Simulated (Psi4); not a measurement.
Here is a job for Psi4.
```
memory 2 GB

molecule {
0 1
C    -0.28728591    1.20823473   -1.11264235
C    -0.25309893   -0.04926139   -0.25443164
C     0.15383757   -1.26781817   -1.07205804
C    -1.59391997   -0.27688702    0.43190663
S     0.98570354    0.19379041    1.10925437
H    -1.05113059    1.11037707   -1.88238910
H    -0.51895782    2.07888926   -0.50319583
H     0.67220764    1.37358002   -1.59965358
H     0.23356972   -2.14509353   -0.43396168
H    -0.59245319   -1.46420702   -1.84018979
H     1.11415571   -1.10710133   -1.55899341
H    -1.54863534   -1.15449171    1.07316198
H    -1.85805211    0.58228339    1.04469498
H    -2.37350079   -0.42797162   -0.31227422
H     2.03434358    0.36748006    0.30808310
}

set {
  basis sto-3g
}

energy('ccsd(t)')
print_variables()
```

### Question
What MP2 correlation energy does CCSD(T)/STO-3G (Psi4) give?

### Answer
-0.2371 Eh

### Question
Predict the coupled-cluster correlation energy (without the perturbative part) from CCSD(T)/STO-3G.

### Answer
-0.3131 Eh

### Question
Estimate the nuclear repulsion energy that CCSD(T)/STO-3G returns for this input.

### Answer
245.5455 Eh

### Question
Give the number of basis functions at the level CCSD(T)/STO-3G.

### Answer
39

### Question
Estimate the total energy that CCSD(T)/STO-3G returns for this input.

### Answer
-548.9476 Eh
